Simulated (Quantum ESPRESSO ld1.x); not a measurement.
ld1.x (Quantum ESPRESSO 7.5) input

```
 &input
    zed=103.0,
    iswitch=1,
    rel=1,
    lsd=1,
    dft='PW',
    config='[Hg] 5f14 6p5 7s1 6f1',
    verbosity='high',
    prefix='ld1',
    max_out_wfc=37,
    file_charge='ld1.rho',
 /
```

Command: `OMP_NUM_THREADS=1 ld1.x < ld1.in > ld1.out`

It prints:

```
     Program LD1 v.7.5 starts

     --------------------------- All-electron run ----------------------------

     scalar relativistic calculation

     atomic number is103.00
     dft =PW   lsd =1 sic =0 latt =0  beta=0.20 tr2=1.0E-14
     Exchange-correlation= PW
                           (   1   4   0   0   0   0   0)
     mesh =2155 r(mesh) =  99.21319 a.u. xmin = -8.00 dx = 0.00800
     1 Ry =  13.60569312 eV, c = 137.03599908

     n l     nl                  e(Ry)          e(Ha)          e(eV)
     1 0     1S 1( 1.00)  -11338.209993103   -5669.104996551-154264.2057302
     2 0     2S 1( 1.00)   -2219.982008933   -1109.991004467 -30204.3939521
     2 1     2P 1( 3.00)   -1752.757124531    -876.378562265 -23847.4755555
     3 0     3S 1( 1.00)    -581.132286793    -290.566143397  -7906.7075580
     3 1     3P 1( 3.00)    -454.870546670    -227.435273335  -6188.8290687
     4 0     4S 1( 1.00)    -158.666439402     -79.333219701  -2158.7668834
     4 1     4P 1( 3.00)    -117.713083226     -58.856541613  -1601.5680869
     3 2     3D 1( 5.00)    -365.442034966    -182.721017483  -4972.0921820
     5 0     5S 1( 1.00)     -38.601744338     -19.300872169   -525.2034875
     5 1     5P 1( 3.00)     -25.319493663     -12.659746832   -344.4892608
     4 2     4D 1( 5.00)     -83.653231827     -41.826615913  -1138.1602010
     6 0     6S 1( 1.00)      -7.107775402      -3.553887701    -96.7062109
     5 2     5D 1( 5.00)     -13.473216662      -6.736608331   -183.3124513
     4 3     4F 1( 7.00)     -49.851414411     -24.925707206   -678.2630462
     5 3     5F 1( 7.00)      -2.726330982      -1.363165491    -37.0936227
     6 1     6P 1( 3.00)      -4.007986525      -2.003993263    -54.5314347
     7 0     7S 1( 1.00)      -1.703154327      -0.851577164    -23.1725951
     6 3     6F 1( 1.00)      -0.496447907      -0.248223954     -6.7545179
     1 0     1S 2( 1.00)  -11338.204380891   -5669.102190446-154264.1293722
     2 0     2S 2( 1.00)   -2219.978814889   -1109.989407444 -30204.3504949
     2 1     2P 2( 3.00)   -1752.753238106    -876.376619053 -23847.4226780
     3 0     3S 2( 1.00)    -581.129485246    -290.564742623  -7906.6694410
     3 1     3P 2( 3.00)    -454.867643962    -227.433821981  -6188.7895753
     4 0     4S 2( 1.00)    -158.662114851     -79.331057426  -2158.7080449
     4 1     4P 2( 3.00)    -117.708398288     -58.854199144  -1601.5043451
     3 2     3D 2( 5.00)    -365.439193343    -182.719596671  -4972.0535197
     5 0     5S 2( 1.00)     -38.593427923     -19.296713962   -525.0903369
     5 1     5P 2( 3.00)     -25.310636624     -12.655318312   -344.3687547
     4 2     4D 2( 5.00)     -83.648296629     -41.824148314  -1138.0930542
     6 0     6S 2( 1.00)      -7.059181860      -3.529590930    -96.0450621
     5 2     5D 2( 5.00)     -13.460327826      -6.730163913   -183.1370897
     4 3     4F 2( 7.00)     -49.846767773     -24.923383887   -678.1998255
     5 3     5F 2( 7.00)      -2.694891865      -1.347445933    -36.6658717
     6 1     6P 2( 2.00)      -3.942050889      -1.971025445    -53.6343347
     7 0     7S 2( 0.00)      -1.598830547      -0.799415274    -21.7531978
     6 3     6F 2( 0.00)      -0.427146357      -0.213573179     -5.8116223

     final scf error:  1.8E-15 reached in  39 iterations

     Etot =  -75057.660893 Ry,  -37528.830447 Ha,-1021211.500643 eV
     Total magnetization:    3.00 Bohr mag.

     Ekin =   94012.094023 Ry,   47006.047012 Ha, 1279099.701128 eV
     Encl = -195194.967706 Ry,  -97597.483853 Ha,-2655762.829757 eV
     Eh   =   27253.470646 Ry,   13626.735323 Ha,  370802.358147 eV
     Exc  =   -1128.257857 Ry,    -564.128928 Ha,  -15350.730162 eV

     normalization and overlap integrals

     s(1S/1S) =  1.000000  <r> =   0.0114  <r2> =    0.0002  r(max) =   0.0065
     s(1S/2S) = -0.072807
     s(1S/3S) = -0.031410
     s(1S/4S) = -0.016194
     s(1S/5S) = -0.008546
     s(1S/6S) = -0.003850
     s(1S/7S) = -0.001507
     s(2S/2S) =  1.000000  <r> =   0.0478  <r2> =    0.0027  r(max) =   0.0400
     s(2S/3S) = -0.021256
     s(2S/4S) = -0.010401
     s(2S/5S) = -0.005418
     s(2S/6S) = -0.002432
     s(2S/7S) = -0.000952
     s(2P/2P) =  1.000000  <r> =   0.0463  <r2> =    0.0026  r(max) =   0.0358
     s(2P/3P) = -0.015302
     s(2P/4P) = -0.007177
     s(2P/5P) = -0.003594
     s(2P/6P) = -0.001412
     s(3S/3S) =  1.000000  <r> =   0.1239  <r2> =    0.0176  r(max) =   0.1141
     s(3S/4S) = -0.007826
     s(3S/5S) = -0.003900
     s(3S/6S) = -0.001733
     s(3S/7S) = -0.000677
     s(3P/3P) =  1.000000  <r> =   0.1312  <r2> =    0.0200  r(max) =   0.1207
     s(3P/4P) = -0.006220
     s(3P/5P) = -0.002979
     s(3P/6P) = -0.001160
     s(4S/4S) =  1.000000  <r> =   0.2655  <r2> =    0.0795  r(max) =   0.2539
     s(4S/5S) = -0.002931
     s(4S/6S) = -0.001263
     s(4S/7S) = -0.000491
     s(4P/4P) =  1.000000  <r> =   0.2919  <r2> =    0.0967  r(max) =   0.2773
     s(4P/5P) = -0.002303
     s(4P/6P) = -0.000872
     s(3D/3D) =  1.000000  <r> =   0.1202  <r2> =    0.0169  r(max) =   0.0996
     s(3D/4D) = -0.004559
     s(3D/5D) = -0.001958
     s(5S/5S) =  1.000000  <r> =   0.5339  <r2> =    0.3188  r(max) =   0.5134
     s(5S/6S) = -0.000889
     s(5S/7S) = -0.000341
     s(5P/5P) =  1.000000  <r> =   0.6103  <r2> =    0.4182  r(max) =   0.5788
     s(5P/6P) = -0.000604
     s(4D/4D) =  1.000000  <r> =   0.3014  <r2> =    0.1044  r(max) =   0.2795
     s(4D/5D) = -0.001710
     s(6S/6S) =  1.000000  <r> =   1.1632  <r2> =    1.5103  r(max) =   1.0632
     s(6S/7S) = -0.000191
     s(5D/5D) =  1.000000  <r> =   0.7022  <r2> =    0.5601  r(max) =   0.6423
     s(4F/4F) =  1.000000  <r> =   0.2898  <r2> =    0.0973  r(max) =   0.2382
     s(4F/5F) = -0.000953
     s(4F/6F) = -0.000123
     s(5F/5F) =  1.000000  <r> =   0.9748  <r2> =    1.1442  r(max) =   0.7659
     s(5F/6F) = -0.000078
     s(6P/6P) =  1.000000  <r> =   1.4688  <r2> =    2.4217  r(max) =   1.3090
     s(7S/7S) =  1.000000  <r> =   2.7876  <r2> =    8.6436  r(max) =   2.5226
     s(6F/6F) =  1.000000  <r> =   5.1305  <r2> =   29.7067  r(max) =   4.4874
     s(1S/1S) =  1.000000  <r> =   0.0114  <r2> =    0.0002  r(max) =   0.0065
     s(1S/2S) = -0.072807
     s(1S/3S) = -0.031410
     s(1S/4S) = -0.016194
     s(1S/5S) = -0.008546
     s(1S/6S) = -0.003861
     s(1S/7S) = -0.001513
     s(2S/2S) =  1.000000  <r> =   0.0478  <r2> =    0.0027  r(max) =   0.0400
     s(2S/3S) = -0.021256
     s(2S/4S) = -0.010401
     s(2S/5S) = -0.005417
     s(2S/6S) = -0.002439
     s(2S/7S) = -0.000956
     s(2P/2P) =  1.000000  <r> =   0.0463  <r2> =    0.0026  r(max) =   0.0358
     s(2P/3P) = -0.015302
     s(2P/4P) = -0.007177
     s(2P/5P) = -0.003594
     s(2P/6P) = -0.001419
     s(3S/3S) =  1.000000  <r> =   0.1239  <r2> =    0.0176  r(max) =   0.1141
     s(3S/4S) = -0.007826
     s(3S/5S) = -0.003900
     s(3S/6S) = -0.001738
     s(3S/7S) = -0.000680
     s(3P/3P) =  1.000000  <r> =   0.1312  <r2> =    0.0200  r(max) =   0.1207
     s(3P/4P) = -0.006220
     s(3P/5P) = -0.002979
     s(3P/6P) = -0.001166
     s(4S/4S) =  1.000000  <r> =   0.2655  <r2> =    0.0795  r(max) =   0.2539
     s(4S/5S) = -0.002931
     s(4S/6S) = -0.001267
     s(4S/7S) = -0.000493
     s(4P/4P) =  1.000000  <r> =   0.2919  <r2> =    0.0967  r(max) =   0.2773
     s(4P/5P) = -0.002303
     s(4P/6P) = -0.000876
     s(3D/3D) =  1.000000  <r> =   0.1202  <r2> =    0.0169  r(max) =   0.0996
     s(3D/4D) = -0.004559
     s(3D/5D) = -0.001959
     s(5S/5S) =  1.000000  <r> =   0.5339  <r2> =    0.3188  r(max) =   0.5134
     s(5S/6S) = -0.000892
     s(5S/7S) = -0.000342
     s(5P/5P) =  1.000000  <r> =   0.6102  <r2> =    0.4181  r(max) =   0.5788
     s(5P/6P) = -0.000607
     s(4D/4D) =  1.000000  <r> =   0.3014  <r2> =    0.1044  r(max) =   0.2795
     s(4D/5D) = -0.001711
     s(6S/6S) =  1.000000  <r> =   1.1609  <r2> =    1.5043  r(max) =   1.0632
     s(6S/7S) = -0.000192
     s(5D/5D) =  1.000000  <r> =   0.7018  <r2> =    0.5593  r(max) =   0.6423
     s(4F/4F) =  1.000000  <r> =   0.2898  <r2> =    0.0973  r(max) =   0.2382
     s(4F/5F) = -0.000957
     s(4F/6F) = -0.000104
     s(5F/5F) =  1.000000  <r> =   0.9690  <r2> =    1.1285  r(max) =   0.7598
     s(5F/6F) = -0.000066
     s(6P/6P) =  1.000000  <r> =   1.4632  <r2> =    2.4023  r(max) =   1.2986
     s(7S/7S) =  1.000000  <r> =   2.7887  <r2> =    8.6670  r(max) =   2.5226
     s(6F/6F) =  1.000000  <r> =   5.6274  <r2> =   35.8920  r(max) =   4.9002

     ------------------------ End of All-electron run ------------------------
```

Run on one thread of a shared host, so times are rough (Intel(R) Xeon(R) Processor @ 2.60GHz): 1.2 s of CPU time, 1.3 s wall, 39 iterations on 2155 mesh points.
